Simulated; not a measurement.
Species: Ru. Configuration: [Kr] 4d7 5s1. All-electron calculation, Dirac Kohn-Sham, HCTH/407, spin-unpolarised, spherical densities, finite nucleus; open shells fill j = l - 1/2 first; Fermi nuclear charge, rms radius 4.4809 fm. Program: a radial shooting solver on a logarithmic mesh with Libxc functionals.

Spin-orbit splittings of the eigenvalues, e(l+1/2) - e(l-1/2), with zeta = 2 splitting/(2l+1) and mean radii in bohr:

shell,occ.,splitting (eV),zeta (eV),<r> j=l-1/2,<r> j=l+1/2
2p,6,130.9,87.29,0.1236,0.1284
3p,6,22.29,14.86,0.3951,0.4057
3d,10,4.360,1.744,0.3810,0.3845
4p,6,3.385,2.257,1.105,1.136
4d,7,0.3289,0.1316,1.664,1.692

Run time: the calculation behind this took 0.23 s of wall time on one thread of Arm Neoverse N1. The host was shared with other jobs, which can slow a run.
